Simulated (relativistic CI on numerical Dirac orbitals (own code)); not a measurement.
## Line list: Forbidden lines, Fl⁹⁷⁺

Computed by Dirac-Coulomb-Breit CI, separate exchange-only KLI orbitals for each configuration, a model potential for QED, unscaled Slater integrals (own radial code, finite nucleus).

Configuration list (outside the closed core [Ne]): 3s2 3p5, 3s2 3p4 3d, 3s 3p6, 3s 3p5 3d, 3s 3p4 3d2, 3p6 3d, 3s2 3p4 4s, 3s2 3p3 3d 4p, 3s2 3p4 4p, 3s 3p4 3d 4s, 3s2 3p4 4d, 3p6 4s, 3s2 3p4 4f, 3s 3p5 4s, 3p6 4p, 3s 3p5 4p, 3s2 3p4 5s, 3p5 3d 4p, 3s2 3p3 4s 4p, 3s 3p5 4d, 3s2 3p4 5p, 3s 3p5 4f, 3s2 3p4 5d, 3s2 3p4 5f, 3s2 3p4 5g, 3s 3p4 4s2, 3s2 3p4 6s, 3s2 3p4 6p, 3s2 3p3 3d2, 3s2 3p2 3d3, 3s 3p3 3d3, 3s2 3p2 3d2 4s, 3s2 3p2 3d2 4p, 3s2 3p2 3d2 4d, 3p5 3d2, 3p4 3d3, 3p4 3d2 4s, 3p4 3d2 4p, 3p4 3d2 4d, 3s2 3p3 3d 4s, 3s 3p3 3d2 4s, 3s2 3p2 3d 4s2, 3s2 3p2 3d 4s 4p, 3s2 3p2 3d 4s 4d, 3p5 3d 4s, 3p4 3d 4s2, 3p4 3d 4s 4p, 3p4 3d 4s 4d, 3s2 3p3 4s2, 3s 3p3 3d 4s2, 3s2 3p2 4s2 4p, 3s2 3p2 4s2 4d, 3s2 3p3 4p2, 3s2 3p2 3d 4p2, 3s 3p3 3d 4p2, 3s2 3p2 4s 4p2, 3s2 3p2 4p3, 3s2 3p2 4p2 4d. Double excitations out of closed p, d and f shells are left out; levels of such configurations are missing from the list, as are those of other unlisted configurations, and high levels can miss mixing partners. These lack a partner that the ground configuration has and come out too high: 3s2 3p4 4f, 3s 3p5 4p, 3s2 3p4 5s, 3s 3p5 4d, 3s2 3p4 5p.

```
λ vac (Å)                      Lower                       Upper  Type   A (s⁻¹)  log gf
   3.0423    3s2 3p3 3d2 2G°_7/2 [8]    3s 3p3 3d3 4D°_7/2 [174]    E2  8.05e+10   -3.05
   3.7589     3s2 3p4 3d 4F_9/2 [13]      3s2 3p4 3d 2F_7/2 [96]    M1  9.15e+10   -2.81
   3.7834     3s2 3p4 3d 2F_7/2 [12]      3s2 3p4 3d 2F_5/2 [94]    M1  1.68e+11   -2.66
   3.7912     3s2 3p4 3d 4F_9/2 [13]      3s2 3p4 3d 2G_9/2 [93]    M1  1.06e+11   -2.64
   3.7943        3s2 3p5 2P°_3/2 [1]        3s2 3p5 2P°_1/2 [61]    M1  2.61e+11   -2.95
   3.8039      3s2 3p4 3d 2F_7/2 [4]      3s2 3p4 3d 4F_5/2 [66]    M1  1.77e+11   -2.64
   3.8053      3s2 3p4 3d 2F_7/2 [4]      3s2 3p4 3d 2G_7/2 [65]    E2  2.95e+10   -3.29
   3.8053      3s2 3p4 3d 2F_7/2 [4]      3s2 3p4 3d 2G_7/2 [65]    M1  1.11e+11   -2.71
   3.8111     3s2 3p4 3d 2F_7/2 [12]      3s2 3p4 3d 4D_7/2 [90]    M1  8.11e+10   -2.85
   3.8130     3s2 3p4 3d 4F_9/2 [13]      3s2 3p4 3d 4D_7/2 [90]    M1  1.03e+11   -2.75
   3.8144      3s2 3p4 3d 4D_5/2 [3]      3s2 3p4 3d 4F_3/2 [64]    M1  1.81e+11   -2.80
   3.8158     3s2 3p4 3d 2P_1/2 [14]      3s2 3p4 3d 2P_3/2 [92]    M1  1.15e+11   -3.00
   3.8329   3s2 3p3 3d2 4G°_9/2 [19]   3s2 3p3 3d2 6F°_9/2 [122]    M1  1.46e+11   -2.49
   3.8335  3s2 3p3 3d2 2H°_11/2 [21]  3s2 3p3 3d2 2H°_11/2 [132]    M1  1.09e+11   -2.54
   3.8351     3s2 3p4 3d 2D_5/2 [15]      3s2 3p4 3d 2D_5/2 [95]    M1  8.37e+10   -2.96
   3.8477     3s2 3p4 3d 2D_5/2 [15]      3s2 3p4 3d 2F_5/2 [94]    M1  7.96e+10   -2.97
   3.8603      3s2 3p4 3d 2D_3/2 [6]      3s2 3p4 3d 4F_3/2 [64]    M1  7.59e+10   -3.17
   3.8653  3s2 3p3 3d2 4G°_11/2 [40]  3s2 3p3 3d2 6F°_11/2 [243]    M1  1.36e+11   -2.44
   3.8993     3s2 3p4 3d 2D_5/2 [17]      3s2 3p4 3d 4D_7/2 [90]    M1  7.59e+10   -2.86
   3.9013   3s2 3p3 3d2 4F°_9/2 [43]  3s2 3p3 3d2 6F°_11/2 [243]    M1  9.89e+10   -2.57
```

Terms are leading LS components. Brackets give the number of a level in order of energy, since labels repeat. The list gives strong lines, with weight on those to low levels, among the lowest 400 of 10106 levels, so that lines to higher ones, which can be the strongest, are missing. Levels whose partners in the same complex of configurations lie outside the list can be far off, and so can their lines. Rates are taken at the computed energies, electric ones in the length gauge.

At this charge energies of transitions that change n are usually good to better than 1 %, and those within a shell (Δn = 0) to a few per cent.

LS names give the leading component of a level, which can be under half, so a name can repeat, a term be missing and a line seem to break the LS rules.

Cost: the run behind this took 25 s of wall time on one thread of Arm Neoverse N1. The host was shared with other jobs.
